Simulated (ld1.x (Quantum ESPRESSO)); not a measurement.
## PBEsol PAW dataset for Ir (Z = 77), scalar-relativistic all-electron reference.

The input file (ld1.x (Quantum ESPRESSO) 7.5):

```
&input
   title='Ir', zed=77., rel=1, dft='PBESOL', iswitch=3,
   config='[Xe] 4f14 5d7 6s1 6p0',
   nld=3, rlderiv=2.30, eminld=-10.0, emaxld=5.0, deld=0.04
 /
 &inputp
   pseudotype=3, lpaw=.true., tm=.true., lloc=-1, rcloc=1.65,
   nlcc=.true., new_core_ps=.true., rcore=1.20,
   which_augfun='PSQ', rmatch_augfun_nc=.true.,
   file_pseudopw='Ir.UPF', file_wfcaegen='ae.wfc', file_wfcncgen='nc.wfc', file_beta='beta', file_chi='chi', file_wfcusgen='us.wfc'
 /
6
5S  1  0   2.00   0.00  1.30  1.50  0.0
6S  2  0   1.00   0.00  1.30  1.50  0.0
5P  2  1   6.00   0.00  1.80  1.90  0.0
6P  3  1   0.00   0.00  1.80  1.90  0.0
5D  3  2   7.00   0.00  1.65  2.10  0.0
5D  3  2   0.00  -0.75  1.65  2.10  0.0
 &test
   configts(1)='5s2 5p6 5d7 6s1 6p0'
 /
```

Command:

```bash
ld1.x < Ir.in > Ir.out
```

Resulting log (shortened: banner, matrices, multipoles, cross overlaps and the repeated all-electron block are left out):

```
[... start of the log left out ...]
     s(5D/5D) =  1.000000  <r> =   1.6696  <r2> =    3.3046  r(max) =   1.2920
     s(6S/6S) =  1.000000  <r> =   2.6894  <r2> =    8.1741  r(max) =   2.3249
     s(6P/6P) =  1.000000  <r> =   3.6195  <r2> =   14.9302  r(max) =   3.0228

     ------------------------ End of All-electron run ------------------------

     --------------------- Generating PAW atomic setup --------------------

      Generating local potential from pseudized AE potential:
      Matching radius rcloc =   1.6500

      Local pseudo, rcloc= 1.659 Estimated cut-off energy=     8.94 Ry

      Computing core charge for nlcc:

       r > 1.21 : true rho core
      Core charge pseudized with two Bessel functions
      Integrated core pseudo-charge :   6.68
      Wfc-us  5S rcutus= 1.501  Estimated cut-off energy=    24.37 Ry
      Wfc-us  6S rcutus= 1.501  Estimated cut-off energy=    48.47 Ry
      Wfc-us  5P rcutus= 1.880  Estimated cut-off energy=    24.53 Ry
      Wfc-us  6P rcutus= 1.880  Estimated cut-off energy=    45.69 Ry
      Wfc-us  5D rcutus= 2.078  Estimated cut-off energy=    27.07 Ry
      Wfc-us  5D rcutus= 2.078  Estimated cut-off energy=    29.15 Ry

     Required augmentation: PSQ   radius:    2.100000

     Q pseudized with Bessel functions
     Expected ecutrho=     217.6084 due to l1=  0   l2=  2

 %%%%%%%%%%%%%%%%%%%%%%%%%%%%%%%%%%%%%%%%%%%%%%%%%%%%%%%%%%%%%%%%%%%%%%%%%%%%%%
     Error in routine new_paw_hamiltonian (1):
     negative rho
 %%%%%%%%%%%%%%%%%%%%%%%%%%%%%%%%%%%%%%%%%%%%%%%%%%%%%%%%%%%%%%%%%%%%%%%%%%%%%%

     stopping ...
```

The run stopped because the spherical valence density built from the smooth waves and the augmentation charge turned negative at some radius.

The run took about 0.2 s on one core of a shared server CPU.
